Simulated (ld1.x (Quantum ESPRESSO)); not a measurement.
**PBE TM dataset for Lu, scalar-relativistic all-electron reference.**

Lu, norm-conserving Troullier–Martins (Kleinman–Bylander form), made with ld1.x (Quantum ESPRESSO) 7.5 (PBE, scalar-relativistic). Core [Kr] 4d10 5s2, reference 4f14 5p6 5d1 6s0 6p0 (charge +2). Waves: 6s (bound, empty): rc 2.30 bohr; 5d (bound): rc 2.25 bohr; 4f (bound): rc 0.90 bohr; 5p (bound): rc 1.45 bohr. Local part: the p channel. Core correction: a·sin(br)/r model core inside 0.70 bohr.

All-electron outer shells of the reference configuration (PBE, scalar-relativistic, ld1.x):

```json
{"shell": "4d", "level (eV)": "-206.61", "outermost node (bohr)": "0.23", "outermost maximum (bohr)": "0.48"}
{"shell": "5s", "level (eV)": "-75.77", "outermost node (bohr)": "0.57", "outermost maximum (bohr)": "1.04"}
{"shell": "5p", "level (eV)": "-46.33", "outermost node (bohr)": "0.61", "outermost maximum (bohr)": "1.19"}
{"shell": "4f", "level (eV)": "-24.31", "outermost node (bohr)": "–", "outermost maximum (bohr)": "0.47"}
{"shell": "6s", "level (eV)": "-16.48", "outermost node (bohr)": "1.40", "outermost maximum (bohr)": "2.79"}
{"shell": "5d", "level (eV)": "-15.06", "outermost node (bohr)": "0.68", "outermost maximum (bohr)": "1.73"}
{"shell": "6p", "level (eV)": "-11.40", "outermost node (bohr)": "1.68", "outermost maximum (bohr)": "3.49"}
```

(1) Does this generation succeed?

## Answers

(1) No. ld1.x (Quantum ESPRESSO) 7.5 stopped with "run_pseudo: Errors in PS-KS equation": the pseudo-atom solver did not find the valence states with the expected number of nodes, which is the usual sign of a ghost state.

Run time: the run behind this lasted 1.3 s of wall time on one thread (processor not recorded).
